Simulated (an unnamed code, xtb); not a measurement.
System: sum formula SiH$_{2}$Cl, charge 0, multiplicity 2. It need not be the lowest isomer of its formula. SMILES: Cl[SiH2]

Atoms: Si1, Cl2, H3, H4. Bonds: Si1-Cl2, Si1-H3, Si1-H4.

Optimised bond lengths (Å) and angles (degrees) at several levels: GFN-FF with xtb; GFN1-xTB with xtb; SVWN5/def2-TZVP with the unnamed code; PBE/def2-TZVP with the unnamed code; PBE0/def2-TZVP with the unnamed code; wB97X-V/def2-TZVP with the unnamed code; MP2/def2-TZVP with the unnamed code.

```json
[
 {"coordinate": "Si1-Cl2", "GFN-FF": "2.069", "GFN1-xTB": "2.015", "SVWN5/def2-TZVP": "2.047", "PBE/def2-TZVP": "2.069", "PBE0/def2-TZVP": "?", "wB97X-V/def2-TZVP": "2.054", "MP2/def2-TZVP": "2.056"},
 {"coordinate": "Si1-H3", "GFN-FF": "1.439", "GFN1-xTB": "1.466", "SVWN5/def2-TZVP": "1.500", "PBE/def2-TZVP": "1.499", "PBE0/def2-TZVP": "?", "wB97X-V/def2-TZVP": "1.485", "MP2/def2-TZVP": "1.477"},
 {"coordinate": "Cl2-Si1-H3", "GFN-FF": "84.7", "GFN1-xTB": "107.2", "SVWN5/def2-TZVP": "108.0", "PBE/def2-TZVP": "108.4", "PBE0/def2-TZVP": "?", "wB97X-V/def2-TZVP": "108.4", "MP2/def2-TZVP": "108.8"},
 {"coordinate": "H3-Si1-H4", "GFN-FF": "80.7", "GFN1-xTB": "103.8", "SVWN5/def2-TZVP": "111.3", "PBE/def2-TZVP": "111.0", "PBE0/def2-TZVP": "111.2", "wB97X-V/def2-TZVP": "111.2", "MP2/def2-TZVP": "111.3"}
]
```

Task: Fill in the missing entries.

Result: 
- Si1-Cl2, PBE0/def2-TZVP: 2.053
- Si1-H3, PBE0/def2-TZVP: 1.487
- Cl2-Si1-H3, PBE0/def2-TZVP: 108.6
